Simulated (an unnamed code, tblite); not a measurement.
Removing and adding an electron: MnCl naphthalocyanine (C48H24ClMnN8). Total charge 0; quintet. Geometry: PBE-D4/def2-SVP. The unnamed code, gas phase; energy differences of separate SCF runs; the oxidised species was run as a sextet alone; the reduced species was run as a quartet alone.

Cartesian coordinates in Å:
```
C 4.602 -5.345 -5.693
C 5.450 -4.219 -5.886
C 5.200 -3.032 -5.217
C 4.095 -2.909 -4.322
C 3.833 -1.694 -3.627
C 2.748 -1.645 -2.767
C 1.897 -2.774 -2.573
C 2.118 -3.970 -3.236
C 3.227 -4.060 -4.124
C 3.518 -5.264 -4.833
C 0.878 -2.362 -1.615
N -0.090 -3.165 -1.201
C -1.027 -2.791 -0.343
N -1.171 -1.557 0.270
C -2.285 -1.596 1.091
N -2.768 -0.623 1.848
C -2.224 0.583 1.917
N -1.099 1.043 1.255
C -0.883 2.364 1.610
N 0.086 3.166 1.196
C 1.021 2.793 0.336
N 1.174 1.556 -0.266
C 2.281 1.598 -1.097
N 2.765 0.624 -1.852
C 2.220 -0.581 -1.921
N 1.102 -1.046 -1.250
C 2.874 2.928 -1.038
C 3.975 3.482 -1.670
C 4.307 4.839 -1.393
C 5.432 5.470 -2.003
C 5.751 6.790 -1.726
C 4.955 7.545 -0.821
C 3.854 6.968 -0.209
C 3.493 5.611 -0.467
C 2.366 5.009 0.160
C 2.075 3.686 -0.130
C -1.920 2.785 2.543
C -2.157 3.991 3.185
C -3.276 4.087 4.059
C -3.575 5.295 4.756
C -4.666 5.380 5.607
C -5.514 4.254 5.802
C -5.256 3.063 5.142
C -4.143 2.935 4.258
C -3.871 1.714 3.578
C -2.770 1.656 2.738
C -2.898 -2.916 1.006
C -4.016 -3.461 1.617
C -4.360 -4.812 1.324
C -5.493 -5.438 1.924
C -5.819 -6.754 1.637
C -5.024 -7.509 0.730
C -3.916 -6.935 0.127
C -3.546 -5.584 0.397
C -2.408 -4.988 -0.215
C -2.100 -3.673 0.097
H 4.811 -6.283 -6.229
H 6.309 -4.295 -6.571
H 5.855 -2.160 -5.364
H 4.481 -0.816 -3.767
H 1.455 -4.834 -3.076
H 2.861 -6.134 -4.681
H 4.583 2.886 -2.367
H 6.047 4.883 -2.703
H 6.624 7.258 -2.206
H 5.218 8.592 -0.608
H 3.237 7.550 0.493
H 1.742 5.582 0.863
H -1.492 4.853 3.025
H -2.917 6.165 4.605
H -4.880 6.320 6.137
H -6.377 4.333 6.481
H -5.910 2.190 5.292
H -4.518 0.836 3.720
H -4.622 -2.867 2.317
H -6.106 -4.852 2.626
H -6.696 -7.221 2.110
H -5.292 -8.553 0.510
H -3.299 -7.518 -0.574
H -1.783 -5.560 -0.917
Mn 0.166 -0.088 0.219
Cl 1.478 -0.778 1.949
```

The xTB rows come from tblite. Single mean-field runs in def2-TZVP are fitted with def2-universal-jkfit.

```json
{"level": "GFN1-xTB", "−HOMO (eV)": "–", "vertical IE (eV)": "11.80", "−LUMO (eV)": "–", "vertical EA (eV)": "9.02", "HOMO–LUMO gap (eV)": "–", "IE − EA (eV)": "2.78"}
{"level": "GFN2-xTB", "−HOMO (eV)": "–", "vertical IE (eV)": "10.94", "−LUMO (eV)": "–", "vertical EA (eV)": "8.03", "HOMO–LUMO gap (eV)": "–", "IE − EA (eV)": "2.91"}
{"level": "PBE-D4/def2-TZVP", "−HOMO (eV)": "4.65", "vertical IE (eV)": "5.88", "−LUMO (eV)": "3.85", "vertical EA (eV)": "–", "HOMO–LUMO gap (eV)": "0.80", "IE − EA (eV)": "–"}
{"level": "r2SCAN-D4/def2-TZVP", "−HOMO (eV)": "4.69", "vertical IE (eV)": "5.83", "−LUMO (eV)": "3.74", "vertical EA (eV)": "–", "HOMO–LUMO gap (eV)": "0.95", "IE − EA (eV)": "–"}
{"level": "PBE0-D4/def2-TZVP", "−HOMO (eV)": "5.04", "vertical IE (eV)": "5.86", "−LUMO (eV)": "3.27", "vertical EA (eV)": "–", "HOMO–LUMO gap (eV)": "1.78", "IE − EA (eV)": "–"}
```

Run but left out: PBE-D4/def2-TZVP, r2SCAN-D4/def2-TZVP, PBE0-D4/def2-TZVP (charge -1 quartet: ⟨S²⟩ 4.40 to 4.71, where a pure state has 3.75).   HOMO and LUMO are the levels of the spin that leaves or enters (xTB has no such levels and no spin-polarisation term). Other spin states of the ions may lie lower, which would lower the ionisation energy or raise the affinity. Raw xTB energy differences between charge states are shifted by several eV; the methods need an empirical correction for them.

Wall times with 82 atoms in the input: PBE-D4/def2-TZVP single point in the unnamed code (2 runs), 18 to 19 s each on one NVIDIA H100 GPU, with 11 threads; r2SCAN-D4/def2-TZVP single point in the unnamed code (2 runs), 22 to 27 s each on one NVIDIA H100 GPU, with 11 threads; PBE0-D4/def2-TZVP single point in the unnamed code (2 runs), 38 to 44 s each on one NVIDIA H100 GPU, with 11 threads. They ran on 11 threads of AMD EPYC 7R13, plus one NVIDIA H100 GPU. Each time covers all that its run computed. The hosts were shared, so the times are rough. The unnamed code was a development build.
